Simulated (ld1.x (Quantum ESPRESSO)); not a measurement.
**LDA (PZ) RRKJ dataset for Ni (Z = 28), scalar-relativistic all-electron reference.**

ld1.x (Quantum ESPRESSO) 7.5 input, shortened:

```
&input
   title='Ni', zed=28., rel=1, dft='PZ', iswitch=3,
   config='[Ar] 3d8 4s2 4p0'
 /
 &inputp
   pseudotype=2, tm=.false., rho0=0.02, lloc=0,
   nlcc=.true., new_core_ps=.true., rcore=0.40
 /
3
3P  2  1   6.00   0.00  1.05  1.05  0.0
3D  3  2   8.00   0.00  0.80  0.80  0.0
4S  1  0   2.00   0.00  2.25  2.25  0.0
 &test
   configts(1)='3p6 3d8 4s2 4p0'
 /
```

All-electron outer shells of the reference configuration (LDA (PZ), scalar-relativistic, ld1.x):

| shell | level (eV) | outermost node (bohr) | outermost maximum (bohr) |
| --- | --- | --- | --- |
| 2p | -844.17 | – | 0.16 |
| 3s | -110.50 | 0.30 | 0.64 |
| 3p | -71.26 | 0.27 | 0.65 |
| 3d | -9.14 | – | 0.63 |
| 4s | -5.87 | 0.92 | 2.21 |
| 4p | -1.34 | 1.00 | 3.14 |

Results:

| Property | Result |
| --- | --- |
| Cutoffs needed | 260 Ry and 300 Ry (the cutoffs (Ry, on a coarse ladder) from which the occupation-weighted sum of valence levels, in a spherical-Bessel basis at the reference potential, stays within 10 and 1 mRy of its value at 400 Ry) |
| Ghost test | no extra level below or beside the all-electron valence levels (p, d, s, f tested) (spherical-Bessel basis up to 400 Ry, 20 bohr box) |
| Largest excitation error | -1286 meV (all-electron minus pseudo) for 3p6 3d8 4s0 4p1, out of 7 test configurations |

Generation and tests took about 2.3 s on one core of a shared server CPU.
